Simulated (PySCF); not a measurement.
**Correlation energy of Pu⁸³⁺ (plutonium, charge +83)**

[Ne] 3s1, 2S determinant. All numbers are calculated (PySCF 2.14, the spin-free X2C one-electron Hamiltonian (Gaussian nucleus), in an uncontracted even-tempered set (16 s from 31 bohr⁻², ratio 2.5; 13 p from 40 bohr⁻², ratio 2.5; 4 d from 140 bohr⁻², ratio 2.7; 4 f from 220 bohr⁻², ratio 2.7)). Frozen: 1s2; 9 electrons correlated; the 18 highest virtual orbitals of each spin left out.

| level | correlation energy (mhartree) |
| --- | --- |
| CCSD | -389.48 |
| (T) | -0.04 |
| CCSD(T) | -389.52 |

Diagnostics: T1 = 2.3e-05, D1 = 0.0001, largest double amplitude 0.001.

Cost of the coupled-cluster step: of the order of 11 core-seconds, for 9 correlated electrons.

Iterations:

```
CC2 = 0
CCSD nocc = (np.int64(5), np.int64(4)), nmo = (84, 84)
frozen orbitals [[0, 85, 86, 87, 88, 89, 90, 91, 92, 93, 94, 95, 96, 97, 98, 99, 100, 101, 102], [0, 85, 86, 87, 88, 89, 90, 91, 92, 93, 94, 95, 96, 97, 98, 99, 100, 101, 102]]
max_cycle = 100
direct = 0
conv_tol = 1e-08
conv_tol_normt = 1e-06
diis_space = 8
diis_start_cycle = 0
Init t2, MP2 energy = -0.388946918370523
Init E_corr(UCCSD) = -0.388946918370523
cycle = 1  E_corr(UCCSD) = -0.389461183997782  dE = -0.000514265627  norm(t1,t2) = 0.000129535
cycle = 2  E_corr(UCCSD) = -0.389480618592181  dE = -1.94345944e-05  norm(t1,t2) = 2.81411e-06
cycle = 3  E_corr(UCCSD) = -0.389480806129231  dE = -1.87537051e-07  norm(t1,t2) = 8.25284e-08
cycle = 4  E_corr(UCCSD) = -0.389480806437216  dE = -3.07984194e-10  norm(t1,t2) = 3.38393e-10
UCCSD converged
E(UCCSD) = -19518.34740364685  E_corr = -0.3894808064372157
UCCSD(T) correction = -3.8509772053673e-05
```

At this charge the one-electron X2C treatment keeps the bare 1/r₁₂, with no two-electron picture change or Breit term. The effect here is smaller than on the frozen 1s shell; and a scalar Hamiltonian misses the large spin-orbit splitting of the p shells.
